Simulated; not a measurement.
Reaction (ligand exchange at the Si–C bond): `N[SiH2]C(=O)[SeH]` + `N[Si](O)(F)F` → `N[SiH2]O[Si](N)(F)F` + `O=C[SeH]`

Computed with an electronic-structure code on PBE0-D4/def2-TZVP structures; ΔE is electronic, products minus reactants. CCSD(T)/CBS is the MP2 limit (def2-TZVPP, def2-QZVPP) plus CCSD(T) − MP2 in def2-TZVPP, frozen cores. DFT in def2-TZVPP. For Se outer-core shells are correlated without core-valence functions, which leaves a few kJ/mol of doubt a bond. Scalar relativity is left out up to krypton. Each species was taken in one conformer, which may not be the lowest.

```tsv
species	r2SCAN-D4 energy (Eh)
`N[SiH2]C(=O)[SeH]`	-2862.11786
`N[Si](O)(F)F`	-621.19359
`N[SiH2]O[Si](N)(F)F`	-967.30555
`O=C[SeH]`	-2516.05132
```

(1) Work out ΔE.

Largest T1 diagnostic among the species: 0.015.

## Answers

(1) ΔE = (-967.30555) + (-2516.05132) − (-2862.11786) − (-621.19359) = -0.04542 Eh = -119.3 kJ/mol. CCSD(T)/CBS gives -122.4 kJ/mol.

In def2-TZVPP, CCSD(T) changes the Hartree–Fock value by +22.6 kJ/mol (the triples alone add +4.8 kJ/mol) and MP2 changes it by +21.6 kJ/mol. From PBE to PBE0 (25 % exact exchange), in def2-TZVPP and without D4, ΔE moves by −9.7 kJ/mol.

Wall times of runs on species here: PBE0-D4/def2-TZVP vibrational analysis (2 runs), 69 s to 1.7 min each. They ran on 2 threads of Arm Neoverse N1 (where recorded). Some shared hosts; development build.
